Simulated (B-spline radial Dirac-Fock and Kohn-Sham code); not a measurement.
## X-ray scattering factor of Pd²⁴⁺

System: the Pd²⁴⁺ ion in the configuration [Ar] 3d4.

Method: relativistic Hartree-Fock (Dirac-Fock) wave functions, averaged over the configuration. Computed with an atomic code on a B-spline grid. f₀ is the Fourier transform of the spherical electron density, S the Waller-Hartree incoherent function, and s = sin θ/λ.

```csv
s (Å⁻¹),f₀,S
0,22.000,0.000
0.08,21.918,0.078
0.1,21.872,0.122
0.13,21.784,0.205
0.16,21.674,0.310
0.2,21.493,0.480
0.24,21.276,0.684
0.3,20.884,1.049
0.37,20.335,1.553
0.45,19.605,2.216
0.56,18.456,3.235
0.69,16.960,4.528
0.86,14.925,6.230
1.06,12.644,8.097
1.31,10.236,10.093
1.62,8.097,12.039
2,6.534,13.807
2.47,5.459,15.411
3.05,4.510,16.892
3.77,3.447,18.235
4.66,2.419,19.320
5.76,1.683,20.107
7.12,1.276,20.685
```

f₀ starts at the number of electrons, 22, and has fallen to half at s ≈ 1.23 Å⁻¹. The sum of ⟨r²⟩ over the electrons is 1.749 bohr².
